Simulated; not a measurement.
Species: the hafnium ion Hf4+. Configuration: [Kr] 4d10 4f14 5s1 5p6 5d1 (not the ground configuration). Method: scalar-relativistic Kohn-Sham, BLYP, spin-polarised, spherical densities, finite nucleus; open shells are filled with parallel spins first (spin-orbit coupling, left out, can overturn this in heavy ions); Fermi nuclear charge, rms radius 5.347 fm; computed with a radial shooting solver on a logarithmic mesh with Libxc functionals.

Radial electron density D(r) = 4 pi r^2 rho(r):

| r (bohr) | D(r) (e/bohr) | spin D(r) |
|---|---|---|
| 0.000803 | 4.822 | 0.00252 |
| 0.001071 | 7.577 | 0.00395 |
| 0.001429 | 11.75 | 0.00607 |
| 0.001905 | 17.90 | 0.00916 |
| 0.002541 | 26.64 | 0.0134 |
| 0.003362 | 38.08 | 0.0187 |
| 0.004485 | 52.83 | 0.0250 |
| 0.005981 | 69.47 | 0.0307 |
| 0.007978 | 85.22 | 0.0335 |
| 0.01064 | 95.82 | 0.0301 |
| 0.01419 | 97.51 | 0.0186 |
| 0.01893 | 91.39 | 0.00410 |
| 0.02525 | 86.87 | 0.00213 |
| 0.03367 | 96.62 | 0.0306 |
| 0.04491 | 119.5 | 0.0786 |
| 0.0599 | 131.5 | 0.0896 |
| 0.07925 | 116.0 | 0.0494 |
| 0.1057 | 100.5 | 0.0792 |
| 0.141 | 114.2 | 0.197 |
| 0.188 | 112.7 | 0.0899 |
| 0.2508 | 72.80 | -0.0282 |
| 0.3345 | 60.63 | 0.326 |
| 0.4461 | 70.85 | 0.247 |
| 0.595 | 50.96 | -0.0125 |
| 0.7936 | 25.43 | 0.910 |
| 1.059 | 14.74 | 1.73 |
| 1.401 | 8.379 | 1.41 |
| 1.868 | 2.952 | 0.726 |
| 2.491 | 0.5919 | 0.261 |
| 3.323 | 0.06999 | 0.0517 |
| 4.432 | 0.004187 | 0.00392 |

D(r) has 4 maxima, at r = 0.0129, 0.0585, 0.163, 0.439 bohr, and minima at 0.0248, 0.106, 0.309 bohr, inside which lie 1.91, 11.07, 29.82 electrons.

Run time: the calculation behind this took 0.36 s of wall time on one thread (processor not recorded).
